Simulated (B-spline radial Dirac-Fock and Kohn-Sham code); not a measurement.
## Fm⁵⁹⁺: eigenvalues, ΔSCF and the reference

System: Fm⁵⁹⁺ in the configuration [Kr] 4d5.

The density-functional columns are spherical, spin-unpolarised Dirac-Kohn-Sham results without Breit or QED terms: −ε is minus the orbital energy of the initial state and ΔSCF the difference of two total energies. The reference in the last column comes from ΔSCF Dirac-Fock with Breit, self-energy and vacuum polarisation, finite nucleus, configuration average. All numbers are from a radial atomic solver, in eV; a selection of levels is shown. For the 1s level of heavy atoms much of the gap between ΔSCF and the reference is the Breit and QED part, -994.4 eV here; for other levels the error of the functional can be larger.

| level | LDA −ε | LDA ΔSCF | Dirac-Fock |
| --- | --- | --- | --- |
| K | 145383.5 | 146312.5 | 145310.6 |
| L1 | 30746.6 | 30958.3 | 30963.8 |
| L2 | 29899.1 | 30168.9 | 30024.8 |
| L3 | 24053.8 | 24260.0 | 24244.4 |
| M1 | 10336.3 | 10421.3 | 10484.3 |
| M2 | 9949.2 | 10040.2 | 10066.5 |
| M3 | 8538.1 | 8617.1 | 8656.2 |
| M4 | 7941.1 | 8032.8 | 8028.7 |
| M5 | 7667.4 | 7755.4 | 7759.0 |
| N1 | 4777.0 | 4821.3 | 4842.2 |
| N2 | 4601.3 | 4646.5 | 4644.9 |
| N3 | 4133.0 | 4173.8 | 4180.4 |
| N4,5 | 3811.9 | 3854.0 | 3848.4 |

Values without a named source are computed, but for edge energies of neutral atoms, which are taken from tables.
